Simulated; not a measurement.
System: propane-1,1-diselenol, C$_{3}$H$_{8}$Se$_{2}$ (charge 0, singlet). SMILES: CCC([SeH])[SeH]

Atoms: C1, C2, C3, Se4, Se5, H6, H7, H8, H9, H10, H11, H12, H13. Bonds: C1-C2, C1-H6, C1-H7, C1-H8, C2-C3, C2-H9, C2-H10, C3-Se4, C3-Se5, C3-H11, Se4-H12, Se5-H13.

Optimised bond lengths (Å) and angles (degrees) at several levels: PBE/def2-TZVP with the program; r2SCAN/def2-TZVP with the program; PBE0/def2-TZVP with the program.

```json
[
 {"coordinate": "C1-C2", "PBE/def2-TZVP": "1.531", "r2SCAN/def2-TZVP": "(withheld)", "PBE0/def2-TZVP": "1.521"},
 {"coordinate": "C1-H6", "PBE/def2-TZVP": "1.099", "r2SCAN/def2-TZVP": "1.092", "PBE0/def2-TZVP": "1.092"},
 {"coordinate": "C1-H7", "PBE/def2-TZVP": "1.100", "r2SCAN/def2-TZVP": "1.093", "PBE0/def2-TZVP": "1.093"},
 {"coordinate": "C2-C3", "PBE/def2-TZVP": "1.527", "r2SCAN/def2-TZVP": "(withheld)", "PBE0/def2-TZVP": "1.520"},
 {"coordinate": "C2-H9", "PBE/def2-TZVP": "1.102", "r2SCAN/def2-TZVP": "1.095", "PBE0/def2-TZVP": "1.095"},
 {"coordinate": "C3-Se4", "PBE/def2-TZVP": "1.994", "r2SCAN/def2-TZVP": "(withheld)", "PBE0/def2-TZVP": "1.969"},
 {"coordinate": "C3-Se5", "PBE/def2-TZVP": "1.977", "r2SCAN/def2-TZVP": "(withheld)", "PBE0/def2-TZVP": "1.955"},
 {"coordinate": "C3-H11", "PBE/def2-TZVP": "1.099", "r2SCAN/def2-TZVP": "1.092", "PBE0/def2-TZVP": "1.092"},
 {"coordinate": "C2-C1-H6", "PBE/def2-TZVP": "110.4", "r2SCAN/def2-TZVP": "(withheld)", "PBE0/def2-TZVP": "110.4"},
 {"coordinate": "C2-C1-H7", "PBE/def2-TZVP": "111.3", "r2SCAN/def2-TZVP": "(withheld)", "PBE0/def2-TZVP": "111.2"},
 {"coordinate": "C2-C1-H8", "PBE/def2-TZVP": "112.0", "r2SCAN/def2-TZVP": "(withheld)", "PBE0/def2-TZVP": "112.1"},
 {"coordinate": "H6-C1-H7", "PBE/def2-TZVP": "107.8", "r2SCAN/def2-TZVP": "(withheld)", "PBE0/def2-TZVP": "107.8"},
 {"coordinate": "H6-C1-H8", "PBE/def2-TZVP": "107.6", "r2SCAN/def2-TZVP": "107.6", "PBE0/def2-TZVP": "107.6"}
]
```

Fill in the missing entries.


- C1-C2, r2SCAN/def2-TZVP: 1.526
- C2-C3, r2SCAN/def2-TZVP: 1.522
- C3-Se4, r2SCAN/def2-TZVP: 1.983
- C3-Se5, r2SCAN/def2-TZVP: 1.966
- C2-C1-H6, r2SCAN/def2-TZVP: 110.3
- C2-C1-H7, r2SCAN/def2-TZVP: 111.1
- C2-C1-H8, r2SCAN/def2-TZVP: 111.9
- H6-C1-H7, r2SCAN/def2-TZVP: 108.0
